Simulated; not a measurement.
Pm+, 60 electrons, occupied as [Kr] 4d10 4f5 5s1.75 5p6 6s1 7s0.25 (fractional occupations, a model configuration). All-electron calculation, scalar-relativistic Kohn-Sham, LDA (Slater exchange, VWN5 correlation), spin-polarised, spherical densities, finite nucleus; open shells are filled with parallel spins first (spin-orbit coupling, left out, can overturn this in heavy ions); Fermi nuclear charge, rms radius 4.962 fm. Program: a radial shooting solver on a logarithmic mesh with Libxc functionals.

Unscreened Slater integrals over Kohn-Sham orbitals (eV). They are taken over the spin-up orbitals.

\begin{tabular}{lr}
integral & value \\ \hline
F0(7s,7s) & 2.9225 \\
F0(7s,6s) & 3.6077 \\
G0(7s,6s) & 0.21797 \\
F0(7s,4f) & 3.9787 \\
G3(7s,4f) & 0.078066 \\
F0(7s,5p) & 3.8957 \\
G1(7s,5p) & 0.12447 \\
F0(6s,6s) & 6.5043 \\
F0(6s,4f) & 8.3977 \\
G3(6s,4f) & 0.39199 \\
F0(6s,5p) & 8.0256 \\
G1(6s,5p) & 0.66616 \\
F0(4f,4f) & 25.289 \\
F2(4f,4f) & 11.608 \\
F4(4f,4f) & 7.2042 \\
F6(4f,4f) & 5.1610 \\
F0(4f,5p) & 17.238 \\
F2(4f,5p) & 6.3157 \\
G2(4f,5p) & 3.6993 \\
G4(4f,5p) & 2.7728 \\
F0(5p,5p) & 14.689 \\
F2(5p,5p) & 7.8871 \\
\end{tabular}

Derived for the open shells (J is the average intra-shell exchange parameter used in DFT+U). 4f: F4/F2 = 0.621, F6/F2 = 0.445, J = (286 F2 + 195 F4 + 250 F6)/6435 = 0.9347 eV.

Timing: the calculation behind this took 0.25 s (wall time) on one thread of Arm Neoverse V2. The host was shared with other jobs, which can slow a run.
